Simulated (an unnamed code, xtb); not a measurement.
One start relaxed at several levels (xtb for GFN2-xTB, else the unnamed code in def2-TZVP; the unnamed code runs restricted): C2H11NSi2 (intended: SMILES CC[SiH2][SiH2]N), torsions set: C1-C2-Si3-Si4 = -60 deg, C2-Si3-Si4-N5 = 0 deg, H6-C1-C2-Si3 = 180 deg.

```xyz
16

C     -1.5353     0.5896    -0.7778
C     -0.1270     1.1446    -0.9488
Si     1.1565    -0.2180    -0.8497
Si     1.0453    -1.2400     1.1348
N     -0.2451    -0.4923     2.1228
H     -2.2850     1.4067    -0.8385
H     -1.6231     0.1047     0.2171
H     -1.7506    -0.1680    -1.5612
H     -0.0410     1.6505    -1.9334
H      0.0780     1.8845    -0.1469
H      2.4990     0.3517    -1.0366
H      0.8953    -1.2047    -1.9077
H      0.7456    -2.6654     0.9347
H      2.3357    -1.1016     1.8255
H     -1.1290    -0.5672     1.5714
H     -0.0192     0.5248     2.1945
```
Charge 0, spin multiplicity 1.

Bonds are judged by distance (1.2 times the sum of covalent radii, 1.32 for bridging hydrogen, 1.5 where pieces are held stiffly; atoms across a flat four-ring of two O, N, S or halogen bridges, and doubly bridged s-block atoms, are not joined).

| level | first stationary point | lowering from it (kcal/mol) | final structure | point group | C–C bonds (Å) | C–Si bonds (Å) | N–Si bonds (Å) | lowest mode (cm⁻¹) | rough cost (core-s, shared machine) |
|---|---|---|---|---|---|---|---|---|---|
| GFN2-xTB | minimum | 0.0 | same bonds | C1 | 1.524 | 1.913 | 1.732 | 28 | - |
| PBE | minimum | 0.0 | same bonds | C1 | 1.535 | 1.902 | 1.750 | 36 | 400 |
| PBE0 | minimum | 0.0 | same bonds | C1 | 1.526 | 1.889 | 1.732 | 37 | 600 |

GFN2-xTB: Another start of this set ends 0.59 kcal/mol lower at this level (same bonds; that end against this one: another conformation, C–Si–Si–N torsions 168° against 44°; C1).
PBE: Another start of this set ends 0.65 kcal/mol lower at this level (same bonds; that end against this one: sorted bond angles differing by up to 8°; H–N–Si–Si torsions 54/172° against 60/73°; C1).
PBE0: Another start of this set ends 0.84 kcal/mol lower at this level (same bonds; that end against this one: another conformation, H–N–Si–Si torsions 50/171° against 60/80°; C1).
